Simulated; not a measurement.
The numbers below are computed, except where a source is named.
All-electron atom: Pa78+ in [Ne] 3s2 3p1 (the NIST ground configuration). Level of theory: Dirac Kohn-Sham, exchange-only PBE, spin-unpolarised, spherical densities, finite nucleus; open shells fill j = l - 1/2 first; Fermi nuclear charge, rms radius 5.6995 fm (a radial shooting solver on a logarithmic mesh with Libxc functionals).

Unscreened Slater integrals over Kohn-Sham orbitals (cm^-1). Large and small components are both included. Empty in this configuration: 3p3/2.

integral           value
F0(3p1/2,3p1/2)  1532400
F0(3p1/2,3s1/2)  1469000
G1(3p1/2,3s1/2)   887610
F0(3p1/2,2p3/2)  1983800
G2(3p1/2,2p3/2)   223290
F0(3p1/2,2p1/2)  2076800
G0(3p1/2,2p1/2)   257470
F0(3p1/2,3p3/2)  1443400
G2(3p1/2,3p3/2)   665880
F0(3s1/2,3s1/2)  1419600
F0(3s1/2,2p3/2)  1843900
G1(3s1/2,2p3/2)   193860
F0(3s1/2,2p1/2)  1914000
G1(3s1/2,2p1/2)   198750
F0(3s1/2,3p3/2)  1393700
G1(3s1/2,3p3/2)   891490
F0(2p3/2,2p3/2)  3583600
F2(2p3/2,2p3/2)  1703300
F0(2p3/2,2p1/2)  3908600
G2(2p3/2,2p1/2)  1616200
F0(2p3/2,3p3/2)  1815600
F2(2p3/2,3p3/2)   490030
G0(2p3/2,3p3/2)   199220
G2(2p3/2,3p3/2)   218690
F0(2p1/2,2p1/2)  4379400
F0(2p1/2,3p3/2)  1886700
G2(2p1/2,3p3/2)   211550
F0(3p3/2,3p3/2)  1373000
F2(3p3/2,3p3/2)   676240

Time and hardware: the run behind this took 0.06 s of wall time on one thread (processor not recorded).
